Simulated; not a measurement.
Ligand-field states of trans-NiMe2(CO)2 (C4H6NiO2) at its PBE0-D4/def2-SVP geometry (relaxed as a singlet).

| atom | x (Å) | y (Å) | z (Å) |
| --- | --- | --- | --- |
| Ni1 | -0.005 | -0.003 | -0.002 |
| C2 | -0.906 | -1.528 | -0.893 |
| H3 | -0.539 | -1.705 | -1.915 |
| H4 | -1.978 | -1.274 | -0.955 |
| H5 | -0.814 | -2.474 | -0.339 |
| C6 | 0.217 | 0.793 | -1.566 |
| O7 | 0.372 | 1.310 | -2.566 |
| C8 | 0.887 | 1.528 | 0.892 |
| H9 | 1.968 | 1.304 | 0.926 |
| H10 | 0.542 | 1.683 | 1.926 |
| H11 | 0.756 | 2.478 | 0.354 |
| C12 | -0.194 | -0.801 | 1.565 |
| O13 | -0.306 | -1.312 | 2.573 |

CASSCF(8,5) on the Ni 3d shell in def2-SVP, averaged with equal weights over 10 triplets and 15 singlets, then SC-NEVPT2; no spin–orbit coupling. The space holds no ligand orbitals and no second d shell, so covalent complexes are described poorly. NEVPT2 shifts the excited states by 2.0 to 4.0 eV; shifts past about 1.5 eV mark a space that is too small, and such energies aren't to be trusted.

Q: Estimate the states' energies above the lowest.

A: 
| state | CASSCF (eV) | NEVPT2 (eV) |
| --- | --- | --- |
| triplet 1 | 0.67 | 2.98 |
| triplet 2 | 0.70 | 3.03 |
| triplet 3 | 1.49 | 4.01 |
| triplet 4 | 2.04 | 4.47 |
| triplet 5 | 4.00 | 7.91 |
| triplet 6 | 4.15 | 8.10 |
| triplet 7 | 4.41 | 8.35 |
| triplet 8 | 5.10 | 8.75 |
| triplet 9 | 6.08 | 9.66 |
| triplet 10 | 6.49 | 10.10 |
| singlet 1 | 0.00 | 0.00 |
| singlet 2 | 2.52 | 4.56 |
| singlet 3 | 2.67 | 4.73 |
| singlet 4 | 3.20 | 5.42 |
| singlet 5 | 3.26 | 5.53 |
| singlet 6 | 6.08 | 9.81 |
| singlet 7 | 6.32 | 10.01 |
| singlet 8 | 6.36 | 10.01 |
| singlet 9 | 6.60 | 10.20 |
| singlet 10 | 6.62 | 10.20 |
| singlet 11 | 7.25 | 10.95 |
| singlet 12 | 7.25 | 11.04 |
| singlet 13 | 7.52 | 11.25 |
| singlet 14 | 7.56 | 11.30 |
| singlet 15 | 10.88 | 13.88 |
The lowest NEVPT2 state is a singlet. Run time 51 s (4 threads of Arm Neoverse N1 on a shared host), peak host memory 0.82 GiB.
